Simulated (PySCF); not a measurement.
Working with the constants of AtN⁻

PBE0 constants of AtN⁻, ⁴Σ⁻ (quartet), unpaired electrons σ ↑, π ↑↑ (basis At def2-SVPD with ECP60, N def2-SVPD; scalar-relativistic core potentials; PySCF 2.14; masses 209.9871 and 14.0031 u):

```
ωe   : 119.9 cm⁻¹
ωexe : 2.53 cm⁻¹
Be   : 0.13838 cm⁻¹
αe   : 0.00309 cm⁻¹
```

Q: What force constant and bond length do these constants imply?

A: Reduced mass μred = 13.128 u; k = 5.8918×10⁻⁷·μred·ωe² (u, cm⁻¹, mdyn/Å) = 0.111 mdyn/Å; Re = √(16.8576/(μred·Be)) (u, cm⁻¹, Å) = 3.046 Å.

Q: Estimate the centrifugal constant D from the Kratzer relation and find the Dunham coefficient a1.

A: D = 4Be³/ωe² = 7.37e-07 cm⁻¹; a1 = −1 − αeωe/(6Be²) = -4.22.

These are scalar-relativistic numbers at best; spin–orbit coupling would shift them, the dissociation energy most. The state was picked by a PBE0 search and need not be the measured ground state.
